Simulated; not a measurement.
Starting geometry of a relaxation: Germylsilane (intended: SMILES [SiH3][GeH3]), torsions set: H3-Si1-Ge2-H6 = 120 deg.

```xyz
8

Si    -1.2092     0.1234     0.0182
Ge     1.1093    -0.1119    -0.0152
H     -1.7911    -0.7070     1.0731
H     -1.5798     1.5175     0.2655
H     -1.7810    -0.2895    -1.2642
H      1.6826    -0.6323    -1.3004
H      1.8907     1.1487     0.2132
H      1.6787    -1.0489     1.0098
```
Charge 0, spin multiplicity 1.

Calculation: PBE/def2-TZVP, restricted.

After 5 energy evaluations the energy has fallen by 15.24 kJ/mol and the intended bonds are there. The end point (C3v): first-order saddle, 114i cm⁻¹. The set torsions now read 120°. The lowest imaginary mode moves all six hydrogens, twisting SiH3 against GeH3. The symmetry of the start probably held the run here.
Displaced along the imaginary mode, the structure relaxes by a further 3.17 kJ/mol and now the bonds are those of the previous point (now against before: another conformation, H–Ge–Si–H torsions 60° against 0/120°). The end point (C3v): minimum. The set torsions now read 60°.

Final geometry:
Bonds (Å): Si1–Ge2 2.389, Si1–H3 1.496, Si1–H4 1.496, Si1–H5 1.496, Ge2–H6 1.548, Ge2–H7 1.548, Ge2–H8 1.548; angles (°): Ge2–Si1–H3 110.2, Ge2–Si1–H4 110.2, Ge2–Si1–H5 110.2, H3–Si1–H4 108.7, H3–Si1–H5 108.7, H4–Si1–H5 108.7, Si1–Ge2–H6 110.8, Si1–Ge2–H7 110.8, Si1–Ge2–H8 110.8, H6–Ge2–H7 108.1, H6–Ge2–H8 108.1, H7–Ge2–H8 108.1.

Bonds are judged by distance (1.2 times the sum of covalent radii, 1.32 for bridging hydrogen, 1.5 where pieces are held stiffly; atoms across a flat four-ring of two O, N, S or halogen bridges, and doubly bridged s-block atoms, are not joined).
